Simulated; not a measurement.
PBE against PBE0 for [W(O)2Cl]+. Each level is taken at its own relaxed geometries (where no basis is named, def2-TZVP with def2 ECPs; DFT functionals carry a dispersion term only where D3 is named).

The structure compared is the lowest at PBE0 among those that both levels reach and that pass the checks made (modes over 15 cm⁻¹, clear bonding, no singlet with degenerate open orbitals and, where defined, T1 under 0.022 for singlets or 0.03 for open shells and <S²> within 0.1 of the pure value). Its geometry at PBE0:

```xyz
4

W      0.2599     0.3108     0.3897
O      1.4344    -0.5546    -0.4223
O     -0.6211    -0.8592     1.1916
Cl    -1.0732     1.1029    -1.1589
```
Charge +1, spin multiplicity 1.

```
quantity                                              PBE  r2SCAN  B3LYP (VWN5)   PBE0
----------------------------------------------------  ---  ------  ------------  -----
mean Cl–W bond of the singlet (Å)                     ___   2.197         2.211  2.192
mean O–W bond of the singlet (Å)                      ___   1.682         1.683  1.670
highest mode of the singlet (cm⁻¹)                    ___    1078          1078   1110
harmonic zero-point energy of the singlet (kcal/mol)  ___    4.89          4.83   4.98
```

Task: Estimate the withheld PBE values from the levels shown.

Result: 
- mean Cl–W bond of the singlet (Å), PBE: 2.205
- mean O–W bond of the singlet (Å), PBE: 1.694
- highest mode of the singlet (cm⁻¹), PBE: 1039
- harmonic zero-point energy of the singlet (kcal/mol), PBE: 4.73

PBE − PBE0: mean Cl–W bond of the singlet (Å) +0.014; mean O–W bond of the singlet (Å) +0.024; highest mode of the singlet (cm⁻¹) -72; harmonic zero-point energy of the singlet (kcal/mol) -0.25.

From some starts the two end differently, for example:
- multiplicity 3: PBE gives same bonds, pyramidal, angles summing to 339° (Cs minimum); PBE0 gives same bonds, pyramidal, angles summing to 344° (C1 minimum, +45.0 kcal/mol above the structure compared).

Open shells are unrestricted. Singlets are unrestricted at PBE, r2SCAN, B3LYP (VWN5), PBE0. Only some starts were tried; other isomers or loose complexes may lie lower. Modes are matched by rank, not by symmetry. The multiplicity alone is fixed; the levels may sit in different spatial states. 

PBE0 is itself an approximate functional, so these are differences between two approximations. Differences are taken before rounding.
Like structures have the same bonds, angles within 12° and torsions within 30°; open shells and d-metal species must also agree within 0.045 Å and 12 % in the top mode, and such a diatomic may not be both longer by over 0.015 Å and stiffer by over 3 % at one level, to screen out the grossest mismatches of electronic state.
Spin–orbit coupling is left out, which matters for heavy atoms.
Bonds are judged by distance (1.2 times the sum of covalent radii, 1.32 for bridging hydrogen, 1.5 where pieces are held stiffly; atoms across a flat four-ring of two O, N, S or halogen bridges, and doubly bridged s-block atoms, are not joined).
